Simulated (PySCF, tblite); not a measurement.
Isomers of C4H14OSi2, one GFN2-xTB conformer each. Single-point energies are computed at PBE0/pcSseg-1 (PySCF, gas phase, no added dispersion term), electronic only.

Task: Rank them by PBE0/pcSseg-1 energy, lowest first (kJ/mol).
A. `[CH3:1][CH2:2][O:3][CH2:4][Si@H:5]([CH3:6])[SiH3:7]` with C1–C2–O3–C4 -178°, C2–O3–C4–Si5 175°, O3–C4–Si5–C6 90°
B. `[CH3:1][CH2:2][SiH2:3][CH2:4][CH2:5][SiH2:6][OH:7]` with C1–C2–Si3–C4 -178°, C2–Si3–C4–C5 -42°, Si3–C4–C5–Si6 -66°, C4–C5–Si6–O7 75°, C5–Si6–O7–H -57°

Result: B (0.0), A (152.0).

As drawn, the lower has an O–H bond and an Si–O bond, which the higher lacks; the higher has an Si–Si bond, which the lower lacks. GFN2-xTB itself gives, in the same order: 0.0, 170.6. Both levels put the same isomer lowest.

Task: Which frontier levels, dipoles and rotational constants go with these structures?

Result: 
```tsv
SMILES	HOMO (eV, PBE0/pcSseg-1)	LUMO (eV)	dipole (D)	A, B, C (MHz)
CC[SiH2]CC[SiH2]O	-7.97	0.44	1.67	2389, 984.4, 801.1
CCOC[Si@H](C)[SiH3]	-7.52	0.37	1.79	2185, 1009, 807.5
```

Task: What happens when harmonic zero-point energies from GFN2-xTB frequencies are added?

Result: 
| SMILES | ZPE (kJ/mol) | electronic (kJ/mol) | with ZPE (kJ/mol) |
| --- | --- | --- | --- |
| CC[SiH2]CC[SiH2]O | 437.3 | 0.0 | 0.0 |
| CCOC[Si@H](C)[SiH3] | 432.3 | 152.0 | 146.9 |

The zero-point energies span 5.0 kJ/mol. The order is unchanged.

Wall-clock times with 21 atoms in the input: PBE0/pcSseg-1 NMR shielding in PySCF (2 runs), 66 to 69 s each. They ran on one thread of Arm Neoverse N1. Each time covers all that its run computed. The hosts were shared, so the times are rough.
